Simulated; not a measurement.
Reactions of `BC(N)=[Se]`.

Calculated with an electronic-structure code (gas phase, PBE0-D4/def2-TZVP geometries, no zero-point term in ΔE). CCSD(T)/CBS is the MP2 limit (def2-TZVPP, def2-QZVPP) plus CCSD(T) − MP2 in def2-TZVPP, frozen cores. This one scheme is used for every species. Double bonds are as drawn, so ΔE can hold a change between cis and trans. Functionals use def2-TZVPP. For Se outer-core shells are correlated without core-valence functions, which leaves a few kJ/mol of doubt a bond. Scalar relativity is left out up to krypton. One conformer a species, not always the lowest. Close contacts that the SMILES don't draw, and that count in the energies: Se···B 2.27 Å in `BC(N)=[Se]`.

```
                                                      reaction  CCSD(T)/CBS(def2) (eV)
     `BC(N)=[Se]` + `C=CN[SiH3]` → `BN([SiH3])C=C` + `NC=[Se]`                       ?
           `BC(N)=[Se]` + `N=C(F)S` → `B/N=C(/F)S` + `NC=[Se]`                   -0.54
`BC(N)=[Se]` + `[AlH2][SiH3]` → `[BH2][AlH][SiH3]` + `NC=[Se]`                    0.87
   `BC(N)=[Se]` + `C/C(F)=C/CF` → `BC/C=C(/C)F` + `NC(F)=[Se]`                       ?
   `BC(N)=[Se]` + `C=C([SiH3])S` → `BSC(=C)[SiH3]` + `NC=[Se]`                   -0.52
                   `BC(N)=[Se]` + `N=CO` → `BOC=N` + `NC=[Se]`                   -0.55
                           `BC(N)=[Se]` + H₂ → BH₃ + `NC=[Se]`                    0.47
```

Question: Fill in the missing values. (An estimate is asked.)

Answer: the program gave: `BC(N)=[Se]` + `C=CN[SiH3]` → `BN([SiH3])C=C` + `NC=[Se]`: -0.82 eV; `BC(N)=[Se]` + `C/C(F)=C/CF` → `BC/C=C(/C)F` + `NC(F)=[Se]`: +0.23 eV.

Largest T1 diagnostic: 0.018, for `BC(N)=[Se]`.

Wall-clock times of runs on species here (2 to 14 atoms): PBE0-D4/def2-TZVPP single point (17 runs), 0.05 to 4.2 s each on 2 to 4 threads, plus one NVIDIA H100 GPU for one of the runs; PBE0-D4/def2-TZVP vibrational analysis (15 runs), 0.15 s to 2.9 min each on 2 to 4 threads, plus one NVIDIA H100 GPU for 2 of the runs. They ran on various AMD EPYC, Arm Neoverse and Intel Xeon processors (where recorded). Some hosts and some GPUs were shared, and the program was a development build.
